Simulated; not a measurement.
A set of 12 reactions (redistribution), with CCSD(T)/CBS values in kJ/mol:

```csv
reaction,ΔE
`C[Si](S)(Cl)Cl` + `BN([SiH3])[SiH3]` → `C[SiH](S)Cl` + `BN([SiH3])[SiH2]Cl`,-6.7
`CBSCN` + `B[CH2][AlH2]` → `BCBC` + `NC[S][AlH2]`,14.4
`[NH2][GeH]([F])[SiH3]` + `[CH3][AlH][SnH3]` → `[SiH3][AlH][SnH3]` + `[CH3][GeH]([NH2])[F]`,2.9
`C[O][V](=[O])([OH])[OH]` + `O=C[SiH](O)CF` → `C[O][V](=[O])([OH])[F]` + `O=C[SiH](O)CO`,-41.5
`OB[SiH2][AlH2]` + `BC([SiH3])Cl` → `BC(Cl)BO` + `[AlH2][SiH2][SiH3]`,-52.9
`OB([SiH3])N[SiH3]` + `Cl[SiH2]CI` → `OB([SiH3])CI` + `[SiH3]N[SiH2]Cl`,28.5
`C[O][GeH]([SH])[Cl]` + `[OH][GaH][SeH]` → `C[O][GeH]([Cl])[SeH]` + `[OH][GaH][SH]`,1.7
`C#[C][GaH][SH]` + `N#C[SiH2]CF` → `F[CH2][GaH][SH]` + `C#C[SiH2]C#N`,9.3
`[BH2][Zn][CH2]C` + `FC[SiH2]F` → `C[CH2][Zn][F]` + `B[SiH2]CF`,33.6
`O[CH2][Al]([F])[Cl]` + `BC(C)[SeH]` → `[F][Al]([Cl])[SeH]` + `BC(C)CO`,-155.5
`[F][Zr]([F])([F])[Cl]` + `[CH3][GaH][N]=C=O` → `O=C=[N][Zr]([F])([F])[F]` + `[CH3][GaH][Cl]`,-9.8
`[F][Ge]([F])([SH])[Cl]` + `C#C[SiH](F)OC` → `C#[C][Ge]([F])([F])[Cl]` + `CO[SiH](F)S`,14.7
```

Computed with an electronic-structure code on PBE0-D4/def2-TZVP structures; ΔE is electronic, products minus reactants. CCSD(T)/CBS adds triple-zeta CCSD(T) − MP2 to the extrapolated MP2 energy (def2 sets, frozen cores). Functionals use def2-TZVPP. B3LYP here is the variant with VWN-RPA as its local correlation; programs differ in this. def2 core potentials past Kr. For Ga, Ge, I, Se, Sn, V, Zr outer-core shells are correlated without core-valence functions, which leaves a few kJ/mol of doubt a bond. Scalar relativity is left out up to krypton. Each species was taken in one conformer, which may not be the lowest. Close contacts that the SMILES don't draw, and that count in the energies: O···B 1.76 Å in `BC(C)CO`.

Q: Give the mean, mean absolute and largest difference (level minus CCSD(T)/CBS, kJ/mol) for: r2SCAN-D4, PBE0-D4, ωB97X-V, PBE, r2SCAN, PBE0, B3LYP, MP2/def2-TZVPP, SCS-MP2/def2-TZVPP, CCSD/def2-TZVPP, CCSD(T)/def2-TZVPP, SCS-MP2/def2-QZVPP, HF/CBS(def2), CCSD/CBS(def2). (Best estimate.)

A: The calculation gave: 
```
             level  mean  mean absolute  largest
         r2SCAN-D4  -0.4            3.4     -7.6
           PBE0-D4  -1.0            2.8     -7.1
           ωB97X-V  -0.3            1.7     -6.0
               PBE  -0.3            4.5    -11.0
            r2SCAN  -0.3            3.3     -7.4
              PBE0  -0.9            2.7     -6.3
             B3LYP   2.1            3.6     14.0
    MP2/def2-TZVPP   0.3            2.8      7.0
SCS-MP2/def2-TZVPP   0.9            2.1      6.6
   CCSD/def2-TZVPP   0.0            2.0      4.7
CCSD(T)/def2-TZVPP   0.0            2.1      4.2
SCS-MP2/def2-QZVPP   0.8            1.6      3.6
      HF/CBS(def2)   1.1            5.5    -16.3
    CCSD/CBS(def2)   0.0            1.0     -4.2
```

The largest T1 diagnostic in the set is 0.031, for `C[O][V](=[O])([OH])[OH]` (customary mark 0.02).

CCSD(T)/CBS is a level of theory with its own doubt, and the functionals carry their triple-zeta basis error, so these figures describe this set and don't rank the functionals.

Wall times of runs on species here (5 to 14 atoms): PBE0-D4/def2-TZVPP single point (48 runs), 0.95 to 9.5 s each on 2 to 4 threads, plus one NVIDIA H100 GPU for 2 of the runs; r2SCAN-D4/def2-TZVPP single point (48 runs), 1.3 to 11 s each on 2 to 4 threads, plus one NVIDIA H100 GPU for 2 of the runs; MP2/def2-QZVPP single point (45 runs), 3.7 to 72 s each on 2 to 4 threads, plus one NVIDIA H100 GPU for 3 of the runs; PBE0-D4/def2-TZVP relaxation (48 runs), 7.5 s to 3.4 min each on 2 to 4 threads, plus one NVIDIA H100 GPU for 4 of the runs; PBE0-D4/def2-TZVP vibrational analysis (34 runs), 45 s to 4.4 min each on 2 to 4 threads, plus one NVIDIA H100 GPU for 2 of the runs; CCSD(T)/def2-QZVPP single point, 3.7 min on one NVIDIA H100 GPU, with 3 threads. They ran on various AMD EPYC, Arm Neoverse and Intel Xeon processors (where recorded). Some hosts and some GPUs were shared, and the program was a development build.
